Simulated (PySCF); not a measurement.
Isomers of C4H8FN3Si, one GFN2-xTB conformer each. Single-point energies are computed at PBE0/pcSseg-1 (PySCF, gas phase, no added dispersion term), electronic only.

```tsv
SMILES	GFN2-xTB relative energy (kcal/mol)
N#C[Si@@H]1NC[C@H](CF)N1	38.1
Cc1c(F)cnn1[SiH2]N	8.0
CN[SiH2]n1cncc1F	0.0
```

Conformers: `[N:1]#[C:2][Si@@H:3]1[NH:4][CH2:5][C@H:6]([CH2:7][F:8])[NH:9]1` with C5–C6–C7–F8 179°, C2–Si3–N4–C5 -134°, Si3–N4–C5–C6 31°, N4–C5–C6–C7 84°, C5–C6–N9–Si3 28°; `[CH3:1][c:2]1[c:3]([F:4])[cH:5][n:6][n:7]1[SiH2:8][NH2:9]` with N6–N7–Si8–N9 -14°, N7–Si8–N9–H 164° and 18°; `[CH3:1][NH:2][SiH2:3][n:4]1[cH:5][n:6][cH:7][c:8]1[F:9]` with C1–N2–Si3–N4 -178°, N2–Si3–N4–C5 64°.

Problem. What does PBE0/pcSseg-1 give for the same structures?

Solution. 
```tsv
SMILES	PBE0/pcSseg-1 E (Eh)	PBE0/pcSseg-1 (kcal/mol)	GFN2-xTB (kcal/mol)	point group
N#C[Si@@H]1NC[C@H](CF)N1	-710.21478	0.0	38.1	C1
Cc1c(F)cnn1[SiH2]N	-710.20524	6.0	8.0	C1
CN[SiH2]n1cncc1F	-710.20334	7.2	0.0	C1
```

GFN2-xTB puts CN[SiH2]n1cncc1F lowest instead; measured from each level's own lowest isomer, the values differ by up to 38.1 kcal/mol (N#C[Si@@H]1NC[C@H](CF)N1: 38.1 against 0.0). As drawn, the lowest has a C≡N group and an Si–C bond, which the highest lacks; the highest has an aromatic ring, which the lowest lacks. Neighbours under 2.5 kcal/mol apart (Cc1c(F)cnn1[SiH2]N and CN[SiH2]n1cncc1F) can change places with a better method, another conformer or zero-point energy.

Problem. Which frontier levels, dipoles and rotational constants go with these structures?

Solution. 
```tsv
SMILES	HOMO (eV, PBE0/pcSseg-1)	LUMO (eV)	dipole (D)	A, B, C (MHz)
N#C[Si@@H]1NC[C@H](CF)N1	-7.22	-0.77	4.77	1903, 1059, 825.9
Cc1c(F)cnn1[SiH2]N	-6.80	0.22	2.51	2917, 944.5, 725.3
CN[SiH2]n1cncc1F	-6.60	0.11	4.17	2780, 861.4, 717.5
```

Run times: 3 timed runs behind this (PBE0/pcSseg-1 NMR shielding; inputs of 17 atoms) took 33 to 92 s of wall time each, on one thread of various Arm Neoverse and Intel Xeon processors. The hosts were shared with other jobs.
